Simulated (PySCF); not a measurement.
Run record: excited-state job, `[F][GaH]/[CH]=C(\F)B(F)F`.

Method: TDDFT B3LYP/def2-SVPD, vertical, gas phase, core orbitals frozen in the response (PySCF 2.14.0, density-fitted response routines). Geometry: GFN2-xTB. A driver script takes a list of jobs; this job's settings line and coordinates (Å) are shown.

Command:
```bash
OMP_NUM_THREADS=1 python probes_run.py task.json out
```

Input:
```
{"job": {"kind": "uv", "xc": "B3LYP", "basis": "def2-SVPD", "nstates": 8, "ntriplets": 3}, "charge": 0, "multiplicity": 1}
F      3.090719    -1.236180     0.227760
Ga     2.109673     0.195398     0.074301
C      0.324898    -0.054512    -0.866967
C     -0.563704     0.045218     0.120667
F      0.034488     0.334647     1.361040
B     -2.115513    -0.103390     0.110460
F     -2.746326    -0.366495    -1.011742
F     -2.870741     0.027746     1.170390
H      2.769267     1.449176     0.654066
H     -0.023879    -0.286954    -1.862503
```

Output:
```
coarse grid: 49104 points
cycle   1  E = -2425.9012328588  dE =  3.486e-01  |g| = 1.067e+00  |ddm| = 4.923e+00
cycle   2  E = -2425.4131754099  dE =  4.881e-01  |g| = 2.033e+00  |ddm| = 2.805e+00
cycle   3  E = -2426.0730036911  dE = -6.598e-01  |g| = 2.756e-01  |ddm| = 1.765e+00
cycle   4  E = -2426.0853263407  dE = -1.232e-02  |g| = 6.618e-02  |ddm| = 3.060e-01
cycle   5  E = -2426.0858551178  dE = -5.288e-04  |g| = 2.596e-02  |ddm| = 6.252e-02
cycle   6  E = -2426.0859978980  dE = -1.428e-04  |g| = 7.091e-03  |ddm| = 3.299e-02
cycle   7  E = -2426.0860069056  dE = -9.008e-06  |g| = 2.831e-03  |ddm| = 9.331e-03
final grid: 104080 points
cycle   8  E = -2426.0858906451  dE =  5.535e-06  |g| = 5.665e-03  |ddm| = 1.061e-02
cycle   9  E = -2426.0858667089  dE =  2.394e-05  |g| = 1.148e-02  |ddm| = 1.821e-02
cycle  10  E = -2426.0858981291  dE = -3.142e-05  |g| = 6.139e-04  |ddm| = 1.243e-02
cycle  11  E = -2426.0858982050  dE = -7.592e-08  |g| = 6.106e-05  |ddm| = 5.869e-04
cycle  12  E = -2426.0858982058  dE = -7.899e-10  |g| = 1.508e-05  |ddm| = 8.169e-05
converged SCF energy = -2426.0858982058

Static polarisability (au): isotropic 64.465, principal 48.754 59.545 85.096

Singlet excitations
state   eV       nm        f      main configurations
  1   5.2434    236.5   0.00642   H-1->L 0.83, H->L 0.15
  2   5.8077    213.5   0.20882   H->L 0.73, H-1->L 0.14
  3   6.2974    196.9   0.03406   H->L+1 0.84
  4   6.4506    192.2   0.03893   H-1->L+1 0.89
  5   6.9628    178.1   0.01384   H-2->L 0.93
  6   7.2725    170.5   0.02431   H->L+2 0.84
  7   7.3287    169.2   0.00295   H-3->L 0.50, H-5->L 0.22, H-4->L 0.20
  8   7.4674    166.0   0.00187   H-3->L 0.46, H-4->L 0.26, H-5->L 0.25

Triplet excitations (Tamm-Dancoff, eV): 3.7243 4.7524 5.9361
```

The SCF starts on a coarse grid where the log names one; the energy can jump when the final grid takes over, and dE then counts from the start density on the new grid. H and L stand for HOMO and LUMO; the number after each pair is its weight.

Which computed singlet has the largest oscillator strength, and what do all of them sum to?

State 2 at 5.81 eV (213 nm), f = 0.209; the 8 states sum to 0.331.

Give the mean polarisability as a volume in Å³, and the ratio of the largest to the smallest principal value.

64.465 au × 0.148185 = 9.55 Å³; 85.096/48.754 = 1.75.

Main results: HOMO -8.65 eV, LUMO -2.57 eV; lowest singlet 5.24 eV; lowest triplet 3.72 eV (Tamm–Dancoff); mean polarisability 64.5 au.

 Relativistic effects, spin–orbit coupling among them, are left out although an element past zinc is present.

Time: 63 s wall; peak memory 0.84 GiB. Hardware: Arm Neoverse N1, one thread, no GPU, shared host with 64 logical CPUs at a one-minute load of 54.

One conformer stands for the species.
Labels such as C1 count atoms from 1, the log's own numbers from 0.
